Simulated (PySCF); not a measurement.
Isomers of C3H8S. Gas-phase values, no solvent. One relaxed conformer stands for each flexible species; it need not be the lowest. Strings in code marks are SMILES.

The T1 excitation (TDA) from two functionals at the same geometries (r2SCAN-D4/def2-TZVP), both in PySCF: PBE-D3(BJ)/def2-TZVP and r2SCAN-D4/def2-TZVP. Excitations are Tamm–Dancoff values on a coarser integration grid. The basis has no diffuse functions, so Rydberg states are missing or too high.

```
species                                                 PBE-D3(BJ)/def2-TZVP (eV)
------------------------------------------------------  -------------------------
`CC(C)S` (C–C–S–H torsion 63°)                                               4.74
`C(C)CS` (C–C–C–S torsion -177°, C–C–S–H torsion -62°)                       4.77
`CCSC` (C–C–S–C torsion 67°)                                                 4.77
```

Q: What does r2SCAN-D4/def2-TZVP give for each?

A: 
- `CC(C)S` (C–C–S–H torsion 63°): 5.12
- `C(C)CS` (C–C–C–S torsion -177°, C–C–S–H torsion -62°): 5.19
- `CCSC` (C–C–S–C torsion 67°): 5.14
Over these rows, drawn at random from the members with no instability flagged (it was tested for open shells, ions and some series alone), PBE minus r2SCAN-D4: mean -0.38 eV, from -0.42 eV to -0.36 eV.
